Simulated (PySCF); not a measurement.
Run record: geometry optimisation, `O=c1ccc(=O)c1=O`.

Computed with CAM-B3LYP/def2-SV(P) geometry optimisation, gas phase (PySCF 2.14.0). Start geometry: GFN2-xTB. The input is one job of a driver script: a line of settings, then coordinates in Å.

Input:
```
{"job": {"xc": "CAM-B3LYP", "basis": "def2-SV(P)", "grid": 1, "kind": "geom"}, "charge": 0, "multiplicity": 1}
O      2.454824    -0.293963    -0.095771
C      1.264229    -0.151246    -0.050173
C      0.225535    -1.200259     0.044232
C     -1.010151    -0.681847     0.072752
C     -0.993682     0.795602     0.002180
O     -1.930752     1.545211     0.005757
C      0.495387     1.184264    -0.078043
O      0.955549     2.285322    -0.145899
H      0.482840    -2.246544     0.083345
H     -1.934896    -1.231886     0.139092
```

Output:
```
step   0  E = -416.85264205  max force = 0.010374
step   1  E = -416.85251956  max force = 0.001508
step   2  E = -416.85275910  max force = 0.002279
step   3  E = -416.85309004  max force = 0.003594
step   4  E = -416.85307185  max force = 0.002804
step   5  E = -416.85312151  max force = 0.000994
step   6  E = -416.85311647  max force = 0.001476
step   7  E = -416.85312647  max force = 0.000040
optimisation converged
```

Energies in Eh; «max force» is the largest Cartesian gradient component in Eh/bohr.

Question: At which steps does the energy rise by more than 1e-5 Eh?

Answer: At steps 1 (+0.12 mEh) and 4 (+0.02 mEh).

Question: How much energy does the optimisation release, in kcal/mol?

Answer: E(step 0) − E(last step) = 0.000484 Eh, which is 0.3 kcal/mol.

Main results: final energy -416.85313 Eh after 7 steps; dipole 4.31 D.

Question: Where do the atoms end?

Answer: 0.012 Å rms from the input after alignment:
```
atom  x, y, z in Å
O1     2.4511   -0.3373   -0.0621
C2     1.2639   -0.1747   -0.0312
C3     0.1963   -1.2123   -0.0167
C4    -1.0333   -0.6638    0.0161
C5    -0.9730    0.8240    0.0288
O6    -1.8854    1.6010    0.0548
C7     0.5260    1.1773    0.0004
O8     1.0112    2.2669    0.0026
H9     0.4311   -2.2794   -0.0325
H10   -1.9842   -1.2020    0.0321
```

On Intel Xeon 6975P-C, one thread, shared host with 192 logical CPUs at a one-minute load of 49, this took 33 s and 0.54 GiB of memory at its peak.
Labels such as C1 count atoms from 1, the log's own numbers from 0.
